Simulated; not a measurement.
Neutral oganesson, 118 electrons, occupied as [Rn] 5f14 6d10 7s2 7p5 6f1 (a chosen configuration; the ground configuration is not known). Method: Dirac Kohn-Sham, RPBE, spin-unpolarised, spherical densities, finite nucleus; open shells fill j = l - 1/2 first; Fermi nuclear charge, rms radius 6.14 fm (estimated from 0.836 A^(1/3) + 0.57 fm); computed with a radial shooting solver on a logarithmic mesh with Libxc functionals.

Radial electron density D(r) = 4 pi r^2 rho(r):

r (bohr)   D(r) (e/bohr)
0.0008972          96.62
0.001296           131.2
0.001888           170.4
0.002728           206.1
0.003941           228.7
0.00574            227.7
0.008294           205.0
0.01208            186.3
0.01745            204.8
0.02542            239.6
0.03673            224.0
0.05307            204.8
0.07729            247.1
0.1117             205.5
0.1626             185.8
0.235              172.8
0.3395             88.56
0.4945             84.11
0.7145             47.61
1.041              24.78
1.503              12.30
2.172              4.945
3.164              1.446
4.571             0.2327
6.658            0.02268
9.619            0.03291
14.01            0.07648
20.24            0.05052
29.25           0.005509

D(r) has 6 maxima, at r = 0.00470, 0.0278, 0.0817, 0.194, 0.442, 15.9 bohr, and minima at 0.0124, 0.0490, 0.141, 0.377, 7.45 bohr, inside which lie 2.36, 10.38, 30.20, 63.88, 117.03 electrons.

Cost: the calculation behind this took 0.3 s on one thread (processor not recorded).
